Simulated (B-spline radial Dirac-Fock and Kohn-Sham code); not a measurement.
X-ray lines that fill the 2p3/2 vacancy in Cm

System: the Cm atom in the configuration [Rn] 5f5 6d3 7s2 (an excited configuration).

Input of the calculation (task.json; shells as n, l, electrons):

```json
{"items": [{
  "Z": 96,
  "q": 0,
  "cfg": [[1, 0, 2], [2, 0, 2], [2, 1, 6], [3, 0, 2], [3, 1, 6], [3, 2, 10], [4, 0, 2], [4, 1, 6], [4, 2, 10], [4, 3, 14], [5, 0, 2], [5, 1, 6], [5, 2, 10], [5, 3, 5], [6, 0, 2], [6, 1, 6], [6, 2, 3], [7, 0, 2]],
  "A": 247,
  "rrms": 5.8153,
  "do": ["binding", "quiet", "decay"],
  "holes": ["K", "L1", "L2", "L3", "M1", "M2", "M3", "M4", "M5", "N1", "N2", "N3", "N4", "N5", "N6", "N7"]
}]}
```

Run with: `python xray_run.py task.json out`

These are calculated numbers from an atomic code on a B-spline grid; the model is independent-particle radiative and Coulomb Auger rates from relativistic LDA hole-state orbitals, with Dirac-Fock energies.

```tsv
line	multipole	energy (eV)	width (meV)	share (%)
Lℓ (L3-M1)	E1	12623.3	210	4.80
L3-M2	E2	13022.1	2.76	0.0631
L3-M3	E2	14121.9	2.53	0.0577
Lα2 (L3-M4)	E1	14741.9	331	7.58
Lα1 (L3-M5)	E1	14956.8	2910	66.5
Lβ6 (L3-N1)	E1	17277.3	54.2	1.24
Lβ15 (L3-N4)	E1	18044.6	67.4	1.54
Lβ2 (L3-N5)	E1	18098.2	621	14.2
L3-N6	E2	18480.8	1.03	0.0236
L3-N7	E2	18494.7	5.67	0.130
Lβ7 (L3-O1)	E1	18579.9	14.5	0.332
L3-O4	E1	18842.0	14.0	0.319
Lβ5 (L3-O5)	E1	18853.1	129	2.95
L3-P1	E1	18919.3	3.20	0.0731
L3-P5	E1	18984.4	3.77	0.0863
```

The listed lines hold 99.9 % of the radiative rate. The radiative width is 4.37 eV in the length form and 4.44 eV in the velocity form; the two differ because the transition energies are not eigenvalue differences of the potential that gave the orbitals.
